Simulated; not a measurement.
Results of a calculation; reference values are marked as such.
Md IV, configuration [Rn] 5f12 (the NIST ground configuration). Code: a radial shooting solver on a logarithmic mesh with Libxc functionals. Model: scalar-relativistic Kohn-Sham, LDA (Slater exchange, Perdew-Wang correlation), spin-unpolarised, spherical densities, finite nucleus; Fermi nuclear charge, rms radius 5.89 fm (estimated from 0.836 A^(1/3) + 0.57 fm).

Normalised radial functions P(r) = r R(r), r in bohr:

```
   r/bohr * 5f, o 6d (the largest magnitude, 1.06, reaches the edge; | marks zero, & curves that meet)
0.0005807                             &
0.0007934                             &
 0.001084                             &
 0.001481                             &
 0.002023                             &
 0.002764                             &
 0.003776                             &
 0.005117                             &
 0.006991                             &
  0.00955                             &
  0.01305                             &
  0.01782                             &
  0.02435                             *o
  0.03327                             * o
  0.04509                             |* o
  0.06159                             | * o
  0.08415                             |   o*
    0.115                             | o      *
    0.157                           o |            *
   0.2146                        o    |             *
   0.2931                         o   |        *
   0.3972                         *   |  o
   0.5427          *                  |       o
   0.7414  *                          |    o
    1.013    *                   o    |
    1.384            * o              |
     1.89          o         *        |
    2.583             o           *   |
      3.5                    o       *|
    4.782                          o  *
    6.533                            o*
    8.924                             &
```

5f: eigenvalue -36.068 eV, 1 radial node at r = 0.363 bohr, <r> = 1.03 bohr, 90 % of the charge inside 1.64 bohr. 6d (empty): eigenvalue -23.867 eV, 3 radial nodes at r = 0.136, 0.356, 0.884 bohr, <r> = 2.26 bohr, 90 % of the charge inside 3.36 bohr.

Run time: the calculation behind this took 0.18 s (wall time) on one thread (processor not recorded).
